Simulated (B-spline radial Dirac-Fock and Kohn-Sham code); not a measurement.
ΔSCF core binding energies without Breit or QED terms, calculated with a radial finite-basis atomic code.

A sound run for the Bh⁷⁺ ion in the configuration [Rn] 5f14 (predicted ground configuration): The ground state converged in 10 iterations, with total energy -41760.26668 Ha, virial ratio 1.73566 and highest orbital energy -128.48 eV. ΔSCF binding energies: K (1s) 170207.6 eV, L3 (2p3/2) 24645.9 eV, M5 (3d5/2) 5545.1 eV.

A second run, with one unsound setting: The ground state had not converged after 84 iterations, with total energy -53618.17566 Ha, virial ratio 1.04847 and highest orbital energy 39007.77 eV. ΔSCF binding energies: L3 (2p3/2) 53096.6 eV, M5 (3d5/2) 16925.7 eV (not all states converged, so these are not final). Holes are computed only in closed shells, and unreliable hole states are left out.

```
iter   energy (Ha)        error
   1   -32348.79432713  9.44e+01
   2   -51637.61424838  1.64e+02
   3   -55239.19163960  5.06e+01
   4   -54761.21455286  6.92e+01
   5   -56734.49376512  1.84e+02
   6   -54845.85953786  8.72e+01
   7   -50825.36411366  1.34e+02
   8   -50329.53205570  1.14e+02
   9   -55099.39387739  2.86e+01
  17   -54199.45219819  8.78e+01
  25   -53789.96463321  8.78e+01
  33   -48979.02266674  1.35e+02
  41   -49353.16131032  1.31e+02
  49   -55159.73884318  5.28e+01
  57   -53413.43710099  8.28e+01
  65   -49289.02385302  1.24e+02
  73   -54382.86186699  1.04e+02
  81   -51378.39984047  1.28e+02
  84   -53618.17566362  8.72e+01
```

Task: Which fault fits the second run best?
A. speed of light below Z
B. nuclear radius in wrong units
C. tolerance below the noise
D. too few quadrature points

Result: A. The input had c_factor = 0.2472: c_factor makes c so small that Zα exceeds 1, so any numbers that come out have no meaning.
